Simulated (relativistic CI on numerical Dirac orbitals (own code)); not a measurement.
**Am²⁰⁺: sensitivity of the levels to the model**

Base calculation: Dirac-Coulomb-Breit CI, separate exchange-only KLI orbitals for each configuration, QED by a radiative potential, unscaled Slater integrals.

Configuration list (outside the closed core [Kr] 4d10 4f14): 5s2.5p6.5d7, 5s2.5p6.5d6.5f, 5s2.5p5.5d8, 5s2.5p6.5d6.6s, 5s2.5p4.5d9, 5s2.5p6.5d6.5g, 5s.5p6.5d8, 5s2.5p6.5d6.6p, 5s2.5p6.5d5.6s2, 5s2.5p6.5d5.5f.6s, 5s2.5p6.5d6.6d, 5p6.5d9, 5s2.5p6.5d5.6p2, 5s2.5p6.5d6.7s, 5s.5p5.5d9, 5s.5p6.5d6.6s2. Levels of other configurations are missing.

The lowest level and the first level of each name with at least 55 % of one term (blank where a level has no safe partner in the second run):

```
                 Level  Base (cm⁻¹)  Shift (cm⁻¹)
    5s2.5p6.5d7 4F_9/2            0             0
    5s2.5p6.5d7 4F_7/2        89301          -278
    5s2.5p6.5d7 4P_5/2       109010         +2108
   5s2.5p6.5d7 2H_11/2       122390          -357
    5s2.5p6.5d7 2F_5/2       138217         +4506
    5s2.5p6.5d7 2D_3/2       168800         +7130
    5s2.5p6.5d7 4F_5/2       194043         +1165
  5s2.5p5.5d8 4G°_11/2       952295         -2751
 5s2.5p6.5d6.6s 6D_7/2      1000657              
5s2.5p6.5d6.6s 4H_13/2      1028117
```

At this charge energies of transitions that change n are usually good to better than 1 %, and those within a shell (Δn = 0) to a few per cent. Terms inside the open d or f shell come out too wide with unscaled integrals, by 10 to 20 % near the neutral atom and by less at high charge.

(1) One thing was changed in a second run, which moved the levels as shown. Which?
A. QED terms removed
B. P86 correlation estimate
C. Breit term removed
D. only the first 3 configurations

Answers

(1) D. Only the first 3 configurations. With fewer configurations the levels that remain lose their mixing partners.

LS names give the leading component of a level, which can be under half, so a name can repeat, a term be missing and a line seem to break the LS rules.

Run times: of two timed runs behind this, the shorter took 0.27 s of wall time and the longer 1.7 s, on one thread (processor not recorded).
